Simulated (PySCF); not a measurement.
Isomers of CH4STe, B3LYP-D3(BJ)/def2-TZVP minima; one conformer of each, the lowest of an xTB search, which can miss the lowest at this level.

A: C[Te]S

B: CS[TeH]

Codes used: PySCF for STO-3G rows. Values without a source in brackets are computed.

**Question.** Rank these by electronic energy (lowest first), as HF/STO-3G gives it.

**Answer.** A (0.0 kJ/mol), B (6.2 kJ/mol)
